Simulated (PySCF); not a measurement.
A GIAO shielding run with PySCF 2.14.0 with density-fitted response routines (density fitting, non-relativistic, gas phase) on SMILES C#CC[P@@]1(=C)C=C1CC, C₈H₁₁P:

```
$ OMP_NUM_THREADS=1 python probes_run.py task.json out

{"job": {"kind": "nmr", "xc": "PBE0", "basis": "pcSseg-1"}, "charge": 0, "multiplicity": 1}
C      1.699638    -2.430268    -0.726695
C      1.982088    -1.252505    -0.733643
C      2.279541     0.164242    -0.736248
P      0.841447     1.218446    -0.267019
C      1.378042     2.741755     0.115597
C     -0.673082     0.773854    -1.013963
C     -0.568632     0.216252     0.207686
C     -1.390487    -0.574852     1.151127
C     -2.765603    -0.941637     0.615327
H      1.463928    -3.478167    -0.729576
H      2.618897     0.504833    -1.728007
H      3.084320     0.404998    -0.021806
H      0.665841     3.551940     0.274066
H      2.390217     2.838342     0.511496
H     -1.409430     0.867195    -1.818946
H     -0.813313    -1.476464     1.419553
H     -1.469693     0.001766     2.089539
H     -3.352071    -0.040819     0.377435
H     -3.335023    -1.530584     1.349414
H     -2.682942    -1.538977    -0.305733
```

Hardware: 1 thread of an Arm Neoverse V2, shared host. The job also computes population analyses, field gradients, ring-centre shieldings.

Problem. How large is the calculation?

Solution. 74 electrons, 215 basis functions and 1131 auxiliary functions.

Problem. How long does it take, and how much memory does it need?

Solution. 36 s of wall time, with 15 SCF cycles and 5 response iterations; peak memory 1 GiB. Times on a shared host scatter by some tens of per cent.

Problem. And these other runs on the same molecule and hardware: GIAO shielding at KT2/pcSseg-1?

Solution. KT2/pcSseg-1: 215 functions, 47 s.
